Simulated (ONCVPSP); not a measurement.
**What one change does to a pseudopotential (Ra, ONCV)**

```
Element                 : radium
Generator               : ONCVPSP 4.0.1
Type                    : optimised norm-conserving Vanderbilt (ONCV)
Functional              : LDA (Perdew-Zunger)
Relativity              : scalar-relativistic
Frozen core             : [Xe] 4f14 5d10
Valence charge          : 10
Reference configuration : 6s2 6p6 7s1.75 7p0.25
Partial waves           : 6s+7s: rc 3.20 bohr, ncon 3, nbas 7, qcut 4.2 1/bohr, 2 projectors; 6p+7p: rc 3.55 bohr, ncon 5, nbas 8, qcut 3.5 1/bohr, 2 projectors; d scattering state at 0.04 Ha: rc 2.90 bohr, ncon 5, nbas 9, qcut 3.6 1/bohr, 2 projectors, debl 3.6 Ha
Local potential         : polynomial inside 2.75 bohr (lpopt 5, dvloc0 0 Ha)
Core correction         : Teter function, fcfact 5.25, rcfact 1.3
```

In the d channel the program set the typed energies aside and used 0.050, 3.650 Ha.

All-electron outer shells of the reference configuration (LDA (Perdew-Zunger), scalar-relativistic, ld1.x):

| shell | level (eV) | outermost node (bohr) | outermost maximum (bohr) |
| --- | --- | --- | --- |
| 5d | -69.61 | 0.46 | 0.88 |
| 6s | -35.54 | 0.86 | 1.51 |
| 6p | -17.05 | 0.98 | 1.84 |
| 7s | -3.63 | 1.99 | 4.00 |
| 7p | -1.24 | 2.56 | 5.74 |

Change: p: qcut 2.9.

Cutoffs: the cutoffs (Ha) at which the residual kinetic energy of the hardest occupied pseudo-wave falls to 1 and 0.1 mHa per electron; they do not see the model core or the augmentation charge, which bear on the density cutoff. Errors are all-electron minus pseudo energies relative to the spin-unpolarised reference configuration.

Q: Predict the effect on cutoff, ghosts and configuration errors.

A: The potential gets neither clearly harder nor softer (4.2 Ha and 6.1 Ha → 4.2 Ha and 6.1 Ha); the errors of the 4 common tests hardly move; neither file shows a bound ghost.

| quantity | base | changed |
| --- | --- | --- |
| cutoff, loose | 4.2 Ha | 4.2 Ha |
| cutoff, tight | 6.1 Ha | 6.1 Ha |
| loose cutoff by channel | s 4.2 Ha, p 3.5 Ha | s 4.2 Ha, p 3.5 Ha |
| bound ghosts | none | none |
| GHOST(+) flags under 300 eV | s at 117.0 eV | s at 117.0 eV |
| error for 6s2 6p6 7s2 7p0, meV [ΔE -0.60 eV] | -0.1 | -0.1 |
| error for 6s2 6p6 7s1 7p0, meV [ΔE 5.05 eV] | -1.4 | -1.4 |
| error for 6s2 6p6 7s0 7p0, meV [ΔE 15.41 eV] | -6.4 | -6.6 |
| error for 6s2 6p6 7s0 7p1, meV [ΔE 8.24 eV] | -3.6 | -3.7 |
| s: phases at 3.25 bohr within 0.05 rad from the reference energy up to (Ha; the scan ends near 5) | 1.9 | 1.9 |
| p: phases at 3.60 bohr within 0.05 rad from the reference energy up to (Ha; the scan ends near 5) | 2.2 | 2.1 |
| d: phases at 2.95 bohr within 0.05 rad from the reference energy up to (Ha; the scan ends near 5) | 1.8 | 1.8 |
| rms error of d²Exc/dni dnj with the model core, mHa | 0.50 | 0.51 |

Base: The cutoffs count occupied waves only; projector 2 of the d channel, the hardest unoccupied one, needs 20 Ha at the loose tolerance. Changed file: The cutoffs count occupied waves only; projector 2 of the d channel, the hardest unoccupied one, needs 20 Ha at the loose tolerance.

Timing: of two timed runs behind this, the shorter took 6.3 s of wall time and the longer 6.4 s, on one thread (processor not recorded).
